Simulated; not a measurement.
All-electron atom: C in [He] 2s2 2p(up 2, down 0) (the NIST ground configuration). Calculated with a radial shooting solver on a logarithmic mesh with Libxc functionals: scalar-relativistic Kohn-Sham, PBE, spin-polarised, spherical densities, finite nucleus; Fermi nuclear charge, rms radius 2.4702 fm.

Radial electron density D(r) = 4 pi r^2 rho(r):

| r (bohr) | D(r) (e/bohr) | spin D(r) |
|---|---|---|
| 0.0199 | 0.5046 | -0.0000711 |
| 0.0247 | 0.7335 | -0.0000930 |
| 0.03065 | 1.051 | -0.000110 |
| 0.03805 | 1.482 | -0.0000999 |
| 0.04722 | 2.044 | -0.0000130 |
| 0.0586 | 2.747 | 0.000265 |
| 0.07273 | 3.575 | 0.000978 |
| 0.09027 | 4.471 | 0.00262 |
| 0.112 | 5.326 | 0.00616 |
| 0.139 | 5.976 | 0.0134 |
| 0.1726 | 6.232 | 0.0275 |
| 0.2142 | 5.947 | 0.0534 |
| 0.2658 | 5.105 | 0.0985 |
| 0.3299 | 3.891 | 0.172 |
| 0.4094 | 2.665 | 0.283 |
| 0.5082 | 1.817 | 0.438 |
| 0.6307 | 1.557 | 0.633 |
| 0.7827 | 1.795 | 0.846 |
| 0.9714 | 2.195 | 1.01 |
| 1.206 | 2.381 | 1.07 |
| 1.496 | 2.162 | 0.976 |
| 1.857 | 1.615 | 0.761 |
| 2.305 | 0.9828 | 0.498 |
| 2.861 | 0.4823 | 0.270 |
| 3.55 | 0.1894 | 0.120 |
| 4.406 | 0.05875 | 0.0428 |
| 5.469 | 0.01384 | 0.0115 |
| 6.787 | 0.002308 | 0.00210 |

D(r) has 2 maxima, at r = 0.173, 1.21 bohr, and minima at 0.621 bohr, inside which lie 2.13 electrons.

Cost: the calculation behind this needed 0.09 s of wall time on one thread (processor not recorded).
